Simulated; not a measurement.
Results of a calculation; reference values are marked as such.
Bk, 97 electrons, occupied as [Rn] 5f9 7s2. Code: a radial shooting solver on a logarithmic mesh with Libxc functionals. Model: Dirac Kohn-Sham, LB94 model potential, spin-unpolarised, spherical densities, finite nucleus; open shells fill j = l - 1/2 first; Fermi nuclear charge, rms radius 5.82 fm (estimated from 0.836 A^(1/3) + 0.57 fm).

Normalised radial functions P(r) = r R(r) (large component), r in bohr:

| r | 5f7/2 |
|---|---|
| 0.0008349 | 0.0000 |
| 0.00115 | 0.0000 |
| 0.001583 | 0.0000 |
| 0.00218 | 0.0000 |
| 0.002979 | 0.0000 |
| 0.004102 | 0.0000 |
| 0.005649 | 0.0000 |
| 0.00778 | 0.0001 |
| 0.01071 | 0.0002 |
| 0.01475 | 0.0006 |
| 0.02032 | 0.0020 |
| 0.02798 | 0.0059 |
| 0.03853 | 0.0166 |
| 0.05307 | 0.0431 |
| 0.07308 | 0.1010 |
| 0.09984 | 0.2039 |
| 0.1375 | 0.3524 |
| 0.1893 | 0.4773 |
| 0.2607 | 0.4430 |
| 0.3591 | 0.1381 |
| 0.4945 | -0.3726 |
| 0.681 | -0.8188 |
| 0.9378 | -0.9585 |
| 1.291 | -0.8003 |
| 1.779 | -0.5320 |
| 2.43 | -0.2985 |
| 3.346 | -0.1363 |
| 4.608 | -0.0507 |
| 6.346 | -0.0144 |
| 8.739 | -0.0027 |
| 12.03 | -0.0003 |

5f7/2: eigenvalue -7.774 eV, 1 radial node at r = 0.394 bohr, <r> = 1.26 bohr, 90 % of the charge inside 2.06 bohr.

Cost: the run behind this needed 5.4 s of wall time on one thread (processor not recorded).
